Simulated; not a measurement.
`[Cl][AlH][SiH]1CO1` + HCl → `Cl[SiH]1CO1` + `[AlH2][Cl]`  (cleavage of the Si–Al bond)

Isolated molecules relaxed with PBE0-D4/def2-TZVP; ΔE leaves out vibrations. CCSD(T)/CBS adds triple-zeta CCSD(T) − MP2 to the extrapolated MP2 energy (def2 sets, frozen cores). This one scheme is used for every species. Functionals use def2-TZVPP. HSE06 is defined as in plane-wave codes. One conformer a species, not always the lowest.

(1) Is it downhill or uphill in electronic energy at CCSD(T)/CBS, and by how much? (An estimate is asked.)

(2) What do these levels give: HSE06-D4, B2PLYP, MP2/def2-SVP, MP2/def2-QZVPP, SCS-MP2/def2-QZVPP, MP2/CBS(def2)? (An estimate is asked.)

(3) What do rigid-rotor, harmonic-oscillator terms from PBE0-D4/def2-TZVP frequencies (298.15 K, 1 bar) make of the CCSD(T)/CBS value? (Best estimate.)

Largest T1 diagnostic among the species: 0.015.

## Answers

(1) The calculation gave: Downhill: ΔE = -94.1 kJ/mol.

(2) The calculation gave: HSE06-D4 -83.5, B2PLYP -98.2, MP2/def2-SVP -96.5, MP2/def2-QZVPP -103.3, SCS-MP2/def2-QZVPP -104.4, MP2/CBS(def2) -104.4 kJ/mol.

(3) Computed: ΔZPE = +1.5 kJ/mol, ΔH = -96.5 kJ/mol, ΔS = -4 J/(mol·K), ΔG = -95.4 kJ/mol. Modes under 50 cm⁻¹ make the entropy rough.

From r2SCAN to r2SCAN0 (25 % exact exchange), in def2-TZVPP and without D4, ΔE moves by −4.0 kJ/mol. Leaving LDA and LC-ωPBE aside and taking each functional with its dispersion term where it has one, the values, not all of them listed here, spread over 29.0 kJ/mol, from B97M-V to PBE-D4. At CCSD(T), def2-SVP lies +7.1 kJ/mol from the extrapolated value and def2-TZVPP +3.1 kJ/mol.

Wall-clock times of runs on species here (2 to 9 atoms): CCSD(T)/def2-SVP single point (4 runs), 0.1 to 3.3 s each; CCSD(T)/def2-QZVPP single point (2 runs), 0.95 to 4.3 s each; PBE0-D4/def2-TZVP relaxation (4 runs), 0.65 to 59 s each; PBE0-D4/def2-TZVP vibrational analysis (4 runs), 1.5 s to 2.6 min each. They ran on 2 to 4 threads of Arm Neoverse V1 (where recorded). Some hosts were shared with other jobs. The program was a development build.
